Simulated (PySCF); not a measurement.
# A survey of $^{17}$O NMR shifts

Level of theory: geometry from GFN2-xTB, GIAO PBE0/pcSseg-1 shieldings, in PySCF 2.14 (no relativistic terms, no solvent, one computed conformer, one averaged value for each set of equivalent atoms).

Shieldings were converted by a linear fit to measured shifts: $^{17}$O: δ = 266.70 − 0.911σ (rms 10.7 ppm, 155 shifts, 12.2 ppm with the 3 outliers that the fit left out vs liquid water, solution or neat liquid). Occasional misses reach two or three times the rms, and more in compound classes unlike the fitted ones.

(1) Give the $^{17}$O shifts of `C=CO[Si@](O)([SiH3])SC`.

(2) Match the shifts 470.4, 148.5, 41.1 ppm to `C=CO/C([SiH3])=C/C`, `C/C=C\C=C/O[SiH3]`, `C/C=C(\F)C(=O)Cl`.

Results:

(1) 
```csv
compound,environment,δ (ppm)
[CH2:1]=[CH:2][O:3][Si@:4]([OH:5])([SiH3:6])[S:7][CH3:8],"O3: oxygen bonded to C, Si",103.0
[CH2:1]=[CH:2][O:3][Si@:4]([OH:5])([SiH3:6])[S:7][CH3:8],"O5: oxygen bonded to Si, H",33.7
```

(2) 470.4: C/C=C(\F)C(=O)Cl (carbonyl oxygen); 148.5: C=CO/C([SiH3])=C/C (ether oxygen); 41.1: C/C=C\C=C/O[SiH3] (oxygen bonded to C, Si).

Timing: 4 timed runs behind this (PBE0/pcSseg-1 NMR shielding; inputs of 11 to 18 atoms) took 12 to 76 s of wall time each, on one thread of Arm Neoverse V1 or Arm Neoverse V2 (where recorded). Some hosts were shared with other jobs.
